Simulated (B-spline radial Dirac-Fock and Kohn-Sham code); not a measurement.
## Cm: non-radiative channels of the 2p1/2 vacancy

System: atomic curium, [Rn] 5f9 6d1 (not the ground configuration).

Calculated with a radial atomic solver, using a relativistic independent-particle model: LDA orbitals of the hole state, radiative multipoles to third order, Auger rates from the Coulomb interaction with a continuum orbital, Dirac-Fock energies. Kinetic energies are configuration averages from the vacuum level; the two-hole energies are estimated from single-hole states.

| transition | kinetic energy (eV) | width (meV) | share (%) |
| --- | --- | --- | --- |
| L2-L3M4 | 322.0 | 1360 | 24.0 |
| L2-L3M5 | 549.8 | 301 | 5.3 |
| L2-L3N2 | 3125.6 | 259 | 4.6 |
| L2-L3N4 | 3716.3 | 273 | 4.8 |
| L2-M1M2 | 11286.6 | 151 | 2.7 |
| L2-M2M2 | 11661.4 | 148 | 2.6 |
| L2-M2M3 | 12779.5 | 354 | 6.3 |
| L2-M2M4 | 13399.3 | 156 | 2.8 |
| L2-M2M5 | 13604.1 | 222 | 3.9 |
| L2-M3M4 | 14496.8 | 181 | 3.2 |
| L2-M4M4 | 15104.8 | 127 | 2.2 |
| L2-M4M5 | 15320.1 | 510 | 9.0 |
| L2-M2N2 | 16160.3 | 65.2 | 1.2 |
| L2-M2N3 | 16458.0 | 91.6 | 1.6 |
| L2-M4N5 | 18520.0 | 118 | 2.1 |
| L2-M5N4 | 18680.2 | 86.5 | 1.5 |

Coster-Kronig rates are the weakest part of this model and often come out 1.5 to 2.5 times too large. The listed channels hold 78 % of the non-radiative rate. Summed by principal shells, of 5.66 eV in all: LMM 34.1 %, LLM 29.4 %, LMN 15.3 %, LLN 12.4 %, LMO 3.3 %, LLO 2.6 %.
